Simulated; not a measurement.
Worked example: BH2Br + C2H3F3 → BH2(CH3) + CBrF3

Species: BH2Br `BBr`, singlet; C2H3F3 (1,1,1-trifluoroethane) `CC(F)(F)F`, singlet; BH2(CH3), singlet; CBrF3 (bromofluoroform) `FC(F)(F)Br`, singlet. The partners trade Br for CH3: B–Br and C–CH3 bonds give way to B–CH3 and C–Br.

Shapes, held fixed at every level: PBE0-D4/def2-TZVP. Programs: an electronic-structure code. The zero-point and thermal change to 298 K, harmonic and unscaled (PBE0-D4/def2-TZVP), is -6.4 kJ/mol.

At CCSD(T)/def2-TZVPP; 1 Eh = 2625.50 kJ/mol:

| species | energy (Eh) |
| --- | --- |
| BH2Br | -2598.702326 |
| C2H3F3 | -377.118282 |
| BH2(CH3) | -65.797563 |
| CBrF3 | -2909.963939 |

Task: Work out ΔH(298 K) of the reaction at this level.

Result: 
1. Products less reactants: (-65.797563) + (-2909.963939) − [(-2598.702326) + (-377.118282)] = 0.059106 Eh = +155.2 kJ/mol.
2. With the thermal change: +155.2 + (-6.4) = +148.8 kJ/mol.

Other levels give +132.3 (SPW92/def2-TZVPP) to +173.4 kJ/mol (HF/def2-SVP). No measured value is set beside it here. Relativity is left out for Br. Outer-core shells of Br are correlated, in sets that cover them unevenly.

Timing: 20 timed runs behind this (inputs of 4 to 8 atoms) took 0.7 to 60 s of wall time each (median 3.7 s), on 2 to 4 threads of Arm Neoverse V2 (where recorded). Some hosts were shared, so the times are rough. The program was a development build.
